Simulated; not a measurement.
**Molecular dynamics of ClH5SSn**

The input (input.yaml):

```yaml
crystal:
  periodic: [false, false, false]
  atoms:
    - { symbol: Sn, position_ang: [0.069482, 0.245877, -0.03305] }
    - { symbol: H, position_ang: [1.086071, -0.443987, 1.48226] }
    - { symbol: H, position_ang: [1.353065, -0.148865, -1.085799] }
    - { symbol: Cl, position_ang: [-0.910417, 1.990954, -1.367124] }
    - { symbol: H, position_ang: [-1.288362, -0.713158, 0.32298] }
    - { symbol: S, position_ang: [0.415602, 2.035642, 2.011997] }
    - { symbol: H, position_ang: [1.556032, 2.4944, 1.452576] }
    - { symbol: H, position_ang: [0.962927, 0.57264, 2.01126] }
basis:
  gaussian: { orbitals: def2-SVP }
hamiltonian:
  xc: r2scanh
  dispersion: d4
md:
  timestep: 0.5
  n_steps: 153
  ensemble: nve
  temperature: 100.0
  initial_velocities: maxwell_boltzmann
  seed: 10773
```

Launched with:

```bash
$ dft run input.yaml --threads 2 --pin off --max-ram 3072MiB --backend cpu --events-out ev --progress --plain --runs-dir out
```

It starts at the highest image of a converged band. Of that band: The profile has 2 maxima (images 1, 4) with wells between them (image 3): this band takes more than one step, which may be the mechanism or a detour left from its start path. Neighbouring images differ by up to 1.6 eV, so the band resolves the path poorly. A vibrational analysis at the climbing image gives one clearly imaginary mode, 1183i cm⁻¹: a first-order saddle point.

Output, in part (step lines, the closing report, with atoms numbered from 0):

```
md step     0: t =     0.00 fs  T =   100.0 K  F+E_penalty+E_count = -29262.68171749 eV  E_kin = 0.077556 eV  conserved = -29262.60416149 eV  (24 SCF iters)
md step     1: t =     0.50 fs  T =    99.9 K  F+E_penalty+E_count = -29262.68162907 eV  E_kin = 0.077468 eV  conserved = -29262.60416124 eV  (23 SCF iters)
md step     2: t =     1.00 fs  T =    99.6 K  F+E_penalty+E_count = -29262.68138725 eV  E_kin = 0.077231 eV  conserved = -29262.60415629 eV  (23 SCF iters)
md step     3: t =     1.50 fs  T =    99.2 K  F+E_penalty+E_count = -29262.68107770 eV  E_kin = 0.076930 eV  conserved = -29262.60414778 eV  (23 SCF iters)
md step     4: t =     2.00 fs  T =    98.9 K  F+E_penalty+E_count = -29262.68084373 eV  E_kin = 0.076707 eV  conserved = -29262.60413701 eV  (23 SCF iters)
md step     5: t =     2.50 fs  T =    98.9 K  F+E_penalty+E_count = -29262.68086451 eV  E_kin = 0.076739 eV  conserved = -29262.60412582 eV  (23 SCF iters)
md step     6: t =     3.00 fs  T =    99.6 K  F+E_penalty+E_count = -29262.68132852 eV  E_kin = 0.077213 eV  conserved = -29262.60411550 eV  (23 SCF iters)
md step     7: t =     3.50 fs  T =   101.0 K  F+E_penalty+E_count = -29262.68241006 eV  E_kin = 0.078303 eV  conserved = -29262.60410739 eV  (23 SCF iters)
[... lines left out ...]
Total energy: -29263.93026515 eV, -1075.4296014399 hartree
Atom 0 at     0.049898     0.035489    -0.240217 Å, force     0.708745     0.219488    -0.431316 eV/Å
Atom 1 at     1.688293     0.423301    -0.763863 Å, force    -0.536113    -0.626276     0.383035 eV/Å
Atom 2 at    -0.698034    -1.351084    -0.964339 Å, force     0.156444     0.378522    -0.043607 eV/Å
Atom 3 at    -0.768698     2.090485    -1.086359 Å, force    -0.378451    -0.052827     0.008144 eV/Å
Atom 4 at    -0.227334     0.069033     1.429448 Å, force     0.000295    -0.195999    -0.018042 eV/Å
Atom 5 at     0.357109     2.600532     2.427450 Å, force    -0.097087     0.235714    -0.285855 eV/Å
Atom 6 at     1.429577     3.336672     2.060209 Å, force    -0.086209    -0.036229     0.190524 eV/Å
Atom 7 at     0.659926     2.593058     3.731601 Å, force     0.232375     0.077607     0.197117 eV/Å
Dipole moment:     0.387489    -0.361716     0.446984 e Å
```

The steps, from the saved trajectory:

```
time (fs)  T (K)  potential energy less start (eV)  conserved less start (meV/atom)
        0    100                             0.000                             0.00
      2.5     99                             0.001                             0.00
        5    111                            -0.009                             0.01
      7.5    150                            -0.039                             0.00
       10    201                            -0.079                            -0.01
     12.5    264                            -0.127                             0.01
       15    368                            -0.208                            -0.02
     17.5    448                            -0.270                            -0.01
       20    544                            -0.344                            -0.01
     22.5    644                            -0.422                            -0.03
       25    682                            -0.452                             0.00
     27.5    717                            -0.479                            -0.02
       30    723                            -0.483                            -0.01
     32.5    754                            -0.507                             0.00
       35    816                            -0.556                            -0.01
     37.5    890                            -0.612                             0.01
       40   1028                            -0.720                            -0.02
     42.5   1147                            -0.812                             0.00
       45   1305                            -0.935                            -0.01
     47.5   1482                            -1.072                            -0.03
       50   1603                            -1.166                            -0.01
     52.5   1720                            -1.256                            -0.04
       55   1768                            -1.293                            -0.02
     57.5   1779                            -1.303                            -0.03
       60   1728                            -1.263                            -0.03
     62.5   1646                            -1.199                             0.00
       65   1603                            -1.166                            -0.03
     67.5   1526                            -1.106                             0.01
       70   1522                            -1.103                             0.01
     72.5   1585                            -1.152                            -0.02
       75   1658                            -1.209                            -0.01
```

All steps were run. The conserved energy stayed within 0.044 meV per atom of its start (net change -0.033 meV per atom), so the integration is sound. The kinetic energy rose, since the run started high on the potential surface and went downhill. It ends in pieces (ClH3Sn + H2S), so much of that is their flight and rotation, not heat. A run of 0.076 ps of so small a system gives no equilibrium averages. The orbitals stay closed-shell, which can raise the energy where a bond breaks towards radicals; this wasn't checked here.

Between its relaxed ends the band would form Sn1–S6, H2–H8 and break Sn1–H2, S6–H8. These pairs go: Sn1–S6 2.74 → 3.71 Å, H2–H8 1.15 → 5.10 Å, Sn1–H2 1.95 → 1.76 Å, S6–H8 1.56 → 1.34 Å. In the last frame they stand as before the step (other bonds may differ from the relaxed reactants and products). It ends as ClH3Sn + H2S. Pairs count as bonded within 1.25 times the sum of covalent radii (0.12 Å more for H–H).

Last frame:

```xyz
8
Properties=species:S:1:pos:R:3
Sn 0.050 0.035 -0.240
H 1.688 0.423 -0.764
H -0.698 -1.351 -0.964
Cl -0.769 2.091 -1.086
H -0.227 0.069 1.429
S 0.357 2.600 2.427
H 1.430 3.337 2.060
H 0.660 2.593 3.732
```

Time of the run: 9.2 min on 2 threads of Arm Neoverse V2 (shared host), peak memory 0.21 GiB.
